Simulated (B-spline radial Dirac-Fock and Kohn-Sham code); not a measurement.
# Magnetic form factor of the 5f shell of Es²⁺

System: Es²⁺, configuration 1s2 2s2 2p6 3s2 3p6 3d10 4s2 4p6 4d10 4f14 5s2 5p6 5d10 5f11 6s2 6p6, inside a Watson sphere of charge -2 and radius 3 Å (a model of the Madelung potential; inside it an electron's potential energy is raised by 9.6 eV).

Level of theory: relativistic Hartree-Fock (Dirac-Fock) wave functions, averaged over the configuration; a radial atomic solver. ⟨j_K⟩ is the integral of the 5f radial density with the spherical Bessel function j_K(4πsr), s = sin θ/λ.

Hund's rules give S = 3/2, L = 6, J = 15/2 for 5f11, so g = 1.200, and the dipole approximation is F = ⟨j0⟩ + C₂⟨j2⟩ with C₂ = (2 − g)/g = 0.667.

| s (Å⁻¹) | ⟨j0⟩ | ⟨j2⟩ | ⟨j4⟩ | ⟨j6⟩ | F (dipole) |
| --- | --- | --- | --- | --- | --- |
| 0 | 1.0000 | 0.0000 | 0.0000 | 0.0000 | 1.0000 |
| 0.05 | 0.9718 | 0.0112 | 0.0001 | 0.0000 | 0.9792 |
| 0.1 | 0.8931 | 0.0414 | 0.0010 | 0.0000 | 0.9207 |
| 0.15 | 0.7789 | 0.0825 | 0.0042 | 0.0002 | 0.8339 |
| 0.2 | 0.6475 | 0.1251 | 0.0108 | 0.0008 | 0.7308 |
| 0.25 | 0.5145 | 0.1620 | 0.0208 | 0.0022 | 0.6225 |
| 0.3 | 0.3911 | 0.1891 | 0.0335 | 0.0048 | 0.5171 |
| 0.35 | 0.2836 | 0.2051 | 0.0474 | 0.0086 | 0.4203 |
| 0.4 | 0.1945 | 0.2106 | 0.0614 | 0.0134 | 0.3349 |
| 0.45 | 0.1240 | 0.2071 | 0.0743 | 0.0192 | 0.2621 |
| 0.5 | 0.0706 | 0.1965 | 0.0854 | 0.0254 | 0.2016 |
| 0.6 | 0.0060 | 0.1622 | 0.1004 | 0.0382 | 0.1141 |
| 0.7 | -0.0188 | 0.1211 | 0.1055 | 0.0497 | 0.0620 |
| 0.8 | -0.0206 | 0.0822 | 0.1019 | 0.0583 | 0.0342 |
| 0.9 | -0.0117 | 0.0501 | 0.0921 | 0.0636 | 0.0217 |
| 1 | 0.0002 | 0.0263 | 0.0787 | 0.0653 | 0.0177 |
| 1.1 | 0.0110 | 0.0103 | 0.0640 | 0.0640 | 0.0179 |
| 1.2 | 0.0190 | 0.0010 | 0.0495 | 0.0603 | 0.0197 |
| 1.4 | 0.0255 | -0.0042 | 0.0253 | 0.0482 | 0.0227 |
| 1.6 | 0.0229 | -0.0005 | 0.0096 | 0.0343 | 0.0226 |

Radial moments of the shell: ⟨r²⟩ = 1.561, ⟨r⁴⟩ = 5.326, ⟨r⁶⟩ = 37.17 in powers of bohr.

Values without a named source are computed, but for edge energies of neutral atoms, which are taken from tables.
